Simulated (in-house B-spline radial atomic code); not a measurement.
## Functionals against NIST's ionisation energies along a row: Hg²⁺ to At²⁺

Ionisation energies as differences of self-consistent total energies from a B-spline radial code for spherical atoms: all electrons, radial basis limit, scalar-relativistic (one-electron X2C), spin-polarised at highest spin, spherical densities; exact exchange is averaged over the determinants of each configuration. No spin-orbit coupling, Breit or QED terms. NIST's values run from ground level to ground level, so in open shells the differences also hold multiplet and fine-structure energies that spherical high-spin averages miss. For p electrons of heavy elements the spin-orbit part alone reaches an electronvolt or more. Columns give computed minus NIST, in eV; a star marks a semi-empirical value. Species are left out where the tabulated value is theory, is uncertain by more than 0.12 eV, or (13 ions, such as In⁴⁺, Te⁴⁺ and Bi⁴⁺) lies off its series for all methods alike, which flatters the means a little.

```csv
species,shell,NIST (eV),LDA exchange-only,PBE,TPSSh,r2SCAN0,AM05
Hg²⁺,5d,34.49 ± 0.05,-0.49,+0.82,+0.72,+0.89,+0.85
Tl²⁺,6s,29.85,-0.30,+0.46,+0.04,+0.07,+0.48
Pb²⁺,6s,31.94,-0.80,+0.17,-0.22,-0.27,+0.18
Bi²⁺,6p,25.57,-2.70,-1.93,-2.10,-1.96,-1.94
At²⁺,6p,26.58 ± 0.05*,+1.15,+2.01,+2.10,+2.48,+2.03
```

How do the methods rank, and which species is hardest?

Mean absolute (signed) differences: TPSSh 1.04 (+0.11) eV; PBE 1.08 (+0.30) eV; LDA exchange-only 1.09 (-0.63) eV; AM05 1.10 (+0.32) eV; r2SCAN0 1.14 (+0.24) eV. For Bi²⁺, which loses a 6p electron, the nearest method is off by -1.93 eV, the largest such miss.

Time and hardware: 25 timed runs behind this took 0.36 to 1.6 s of wall time each (median 0.61 s), on one thread (processor not recorded).
